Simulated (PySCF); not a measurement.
Intended: F$_{2}$O (SMILES FOF), singlet, geometry from GFN2-xTB, HF/6-31G* (PySCF).

Input for PySCF:
```python
from pyscf import gto, scf

mol = gto.Mole()
mol.atom = '''
F 
O  1 1.366064
F  2 1.366064 2 105.959424
'''
mol.basis = '6-31g*'
mol.charge = 0
mol.spin = 0
mol.verbose = 4
mol.build()

mf = scf.RHF(mol)
mf.kernel()
```

What the program printed (banner, timings and long lists left out):

```
number of NR cGTOs = 42
basis = 6-31g*
ecp = {}

******** <class 'pyscf.scf.hf.RHF'> ********
method = RHF
initial guess = minao
damping factor = 0
level_shift factor = 0
DIIS = <class 'pyscf.scf.diis.CDIIS'>
diis_start_cycle = 1
diis_space = 8
diis_damp = 0
SCF conv_tol = 1e-09
SCF conv_tol_grad = None
SCF max_cycles = 50
direct_scf = True
direct_scf_tol = 1e-13
Set gradient conv threshold to 3.16228e-05
Initial guess from minao.
site-packages/pyscf/lib/linalg_helper.py:1407: UserWarning: site-packages/pyscf/scf/addons.py:379: matrix a is not strictly positive definite
  warnings.warn('%s:%s: matrix a is not strictly positive definite' %
Traceback (most recent call last):
  File "site-packages/pyscf/lib/linalg_helper.py", line 1401, in cho_solve
  File "site-packages/scipy/linalg/_basic.py", line 300, in solve
  File "site-packages/scipy/linalg/_basic.py", line 84, in _format_emit_errors_warnings
numpy.linalg.LinAlgError: A singular matrix detected: slice(s) [0] are singular.

During handling of the above exception, another exception occurred:

Traceback (most recent call last):
  File "input.py", line 16, in <module>
  File "<string>", line 2, in kernel
  File "site-packages/pyscf/scf/hf.py", line 2099, in scf
  File "site-packages/pyscf/scf/hf.py", line 127, in kernel
  File "site-packages/pyscf/scf/hf.py", line 2491, in get_init_guess
  File "site-packages/pyscf/scf/hf.py", line 2047, in get_init_guess
  File "site-packages/pyscf/scf/hf.py", line 1948, in init_guess_by_minao
  File "site-packages/pyscf/scf/hf.py", line 483, in init_guess_by_minao
  File "site-packages/pyscf/scf/addons.py", line 379, in project_mo_nr2nr
  File "site-packages/pyscf/lib/linalg_helper.py", line 1409, in cho_solve
  File "site-packages/scipy/linalg/_basic.py", line 300, in solve
  File "site-packages/scipy/linalg/_basic.py", line 84, in _format_emit_errors_warnings
numpy.linalg.LinAlgError: A singular matrix detected: slice(s) [0] are singular.
```

### Question
Why isn't this the intended calculation, and what should change?

### Answer
Row 3 names one atom for both the bond and the angle. The program stops before any SCF cycle: `numpy.linalg.LinAlgError: A singular matrix detected: slice(s) [0] are singular.`. Mend: name two different atoms.
```diff
 O  1 1.366064
-F  2 1.366064 2 105.959424
+F  2 1.366064 1 105.959424
 '''
```
The mended run converges to -273.44704 Eh.
